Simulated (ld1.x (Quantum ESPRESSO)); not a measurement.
## Cutoff test, Fe, TM

ld1.x (Quantum ESPRESSO) 7.5 input, shortened:

```
&input
   title='Fe', zed=26., rel=1, dft='PBESOL', iswitch=3,
   config='[Ar] 3d6 4s1 4p1'
 /
 &inputp
   pseudotype=2, tm=.true., lloc=1,
   nlcc=.true., new_core_ps=.true., rcore=0.65
 /
3
3S  1  0   2.00   0.00  0.80  0.80  0.0
3D  3  2   6.00   0.00  1.60  1.60  0.0
3P  2  1   6.00   0.00  1.20  1.20  0.0
 &test
   configts(1)='3s2 3p6 3d6 4s1 4p1'
 /
```

Occupied shells without a wave of their own: 4p, 4s. They enter only through the test configuration that unscreens the potential, and ld1.x also counts them in the model core charge.

The pseudo-atom Hamiltonian at the reference potential is diagonalised in spherical Bessel functions j_l(qr) that vanish at 20 bohr, with q² up to the cutoff. All-electron valence levels (Ry): 3s -7.0191, 4s -0.4683, 3d -0.6764, 3p -4.5321, 4p -0.1557.

How do the lowest levels (Ry) of each channel move with the cutoff, and are there ghosts?

| cutoff (Ry) | s #1 | s #2 | s #3 | d #1 | p #1 | p #2 | f #1 | Σ f·Δε (mRy) |
| --- | --- | --- | --- | --- | --- | --- | --- | --- |
| 8 | -5.8201 | -0.3610 | -0.0113 | 0.0323 | -1.7092 | -0.0526 | 0.0941 | 23805.8 |
| 15 | -6.1322 | -0.4113 | -0.0168 | 0.0301 | -3.0664 | -0.0975 | 0.0941 | 14930.4 |
| 25 | -6.1927 | -0.4150 | -0.0172 | 0.0229 | -4.0072 | -0.1318 | 0.0941 | 9083.4 |
| 35 | -6.4315 | -0.4282 | -0.0185 | -0.0455 | -4.3795 | -0.1483 | 0.0941 | 5931.8 |
| 50 | -6.7800 | -0.4537 | -0.0211 | -0.4159 | -4.5114 | -0.1556 | 0.0941 | 2188.3 |
| 70 | -6.9540 | -0.4689 | -0.0226 | -0.6388 | -4.5312 | -0.1571 | 0.0941 | 367.9 |
| 100 | -6.9897 | -0.4727 | -0.0229 | -0.6756 | -4.5317 | -0.1572 | 0.0941 | 68.4 |
| 140 | -6.9975 | -0.4733 | -0.0230 | -0.6761 | -4.5320 | -0.1572 | 0.0941 | 46.9 |
| 180 | -7.0123 | -0.4748 | -0.0231 | -0.6763 | -4.5320 | -0.1572 | 0.0941 | 14.8 |
| 260 | -7.0182 | -0.4753 | -0.0232 | -0.6764 | -4.5320 | -0.1572 | 0.0941 | 2.0 |
| 400 | -7.0192 | -0.4754 | -0.0232 | -0.6764 | -4.5320 | -0.1572 | 0.0941 | 0.0 |

Result: no extra level below or beside the all-electron valence levels (s, d, p, f tested); 10 mRy is reached at 200 Ry and 1 mRy at over 300 Ry.

ld1.x takes every shell without a wave as core, so the model core holds the 4p, 4s electrons as well and exchange and correlation see them twice. This cancels in the reference configuration, but the file is broken for other ones, and its errors say nothing about a proper core correction. Its largest configuration-test error is -1479 meV.

The calculation behind this took 1.5 s of wall time on one thread (processor not recorded).
